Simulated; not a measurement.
`Cl[SiH2]C[SiH2]Cl` + `F[CH2][GeH]1[CH2][O]1` → `Cl[SiH2][GeH]1[CH2][O]1` + `FCC[SiH2]Cl`  (redistribution)

Calculated with an electronic-structure code (gas phase, PBE0-D4/def2-TZVP geometries, no zero-point term in ΔE). CCSD(T)/CBS adds triple-zeta CCSD(T) − MP2 to the extrapolated MP2 energy (def2 sets, frozen cores). For Ge outer-core shells are correlated without core-valence functions, which leaves a few kJ/mol of doubt a bond. Scalar relativity is left out up to krypton. One conformer a species, not always the lowest.

```csv
species,CCSD(T)/CBS(def2) energy (Eh)
`Cl[SiH2]C[SiH2]Cl`,-1539.49372
`F[CH2][GeH]1[CH2][O]1`,-2330.12884
`Cl[SiH2][GeH]1[CH2][O]1`,-2941.20952
`FCC[SiH2]Cl`,-928.41455
```

Task: Work out ΔE.

Result: ΔE = (-2941.20952) + (-928.41455) − (-1539.49372) − (-2330.12884) = -0.00151 Eh = -4.0 kJ/mol.

Largest T1 diagnostic among the species: 0.014.

Wall-clock times of runs on species here: PBE0-D4/def2-TZVP vibrational analysis (2 runs), 90 s to 2.2 min each. They ran on 2 to 4 threads of Arm Neoverse V2 (where recorded), plus one NVIDIA H100 GPU for one of the runs. Some shared hosts and GPUs; development build.
